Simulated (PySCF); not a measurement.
## Dipole moment and polarisability of PdCp(CN)(PH3)

PdCp(CN)(PH3), C6H8NPPd (singlet state).
Structure used (PBE0-D3(BJ)/def2-SVP), in Å, numbered top down from 1:
```xyz
17
C6H8NPPd angstrom
Pd     0.151    0.048   -0.477
C      1.444    0.279    1.321
C      0.922   -1.070    1.458
C     -0.458   -0.970    1.603
C     -0.808    0.439    1.579
C      0.381    1.202    1.528
H      2.497    0.534    1.204
H      1.508   -1.986    1.399
H     -1.161   -1.796    1.693
H     -1.815    0.836    1.710
H      0.462    2.287    1.541
C      1.502    0.022   -1.877
N      2.292    0.006   -2.733
P     -1.392    0.040   -2.101
H     -2.465   -0.889   -2.044
H     -0.938   -0.200   -3.418
H     -2.152    1.217   -2.328
```

Level: CAM-B3LYP/def2-SVPD (PySCF), static field, nuclei fixed, core orbitals frozen in the response. The polarisability tensor in these axes (au):

```
x   126.75  -0.37   3.84
y    -0.37  99.35  -1.34
z     3.84  -1.34 162.77
```

Problem. What are the eigenvalues, a third of the trace, and Δα (Δα² = ½Σ(αi − αj)² over the three pairs)?

Solution. Principal values 99.32, 126.34 and 163.20 au; mean 129.62 au = 19.21 Å³ = 21.37 × 10⁻⁴⁰ C²·m²/J; Δα = 55.54 au (43 % of the mean).

Problem. What is the dipole moment, and where does it point?

Solution. (-6.20, -0.01, 2.71) D, 6.77 D in size, pointing from the negative to the positive side. Measured along this direction, the outermost atoms are N13 at the negative end and H10 at the positive end.

Problem. Estimate the molar refractivity from the static electronic polarisability.

Solution. Lorentz–Lorenz: R = (4π/3)N_A α = 2.5225 cm³/(mol·Å³) × 19.21 Å³ = 48.5 cm³/mol, in the limit of long wavelengths.

Problem. Rayleigh depolarisation ratio (linearly polarised light, static tensor)?

Solution. ρ = 3Δα²/(45ᾱ² + 4Δα²) = 9253.2/(756080 + 12337.6) = 0.012.

Problem. How large is μ²/3kT at 350 K beside α?

Solution. In Gaussian units μ²/3kT = 316.34 Å³ against 19.21 Å³, a ratio of 16.47; the Debye molar polarisation (4π/3)N_A(α + μ²/3kT) is 846.4 cm³/mol, leaving out the vibrational part.

Geometry: PBE0-D3(BJ)/def2-SVP; no solvent, vibrations or thermal averaging. Atoms past krypton carry effective core potentials; spin–orbit coupling is left out.

Run time: the TDDFT CAM-B3LYP/def2-SVPD run behind this (17 atoms in its input) took 2.4 min (wall time) on one thread of Arm Neoverse V1, with a peak memory of 1.7 GiB. The host was shared with other jobs, which can slow a run.
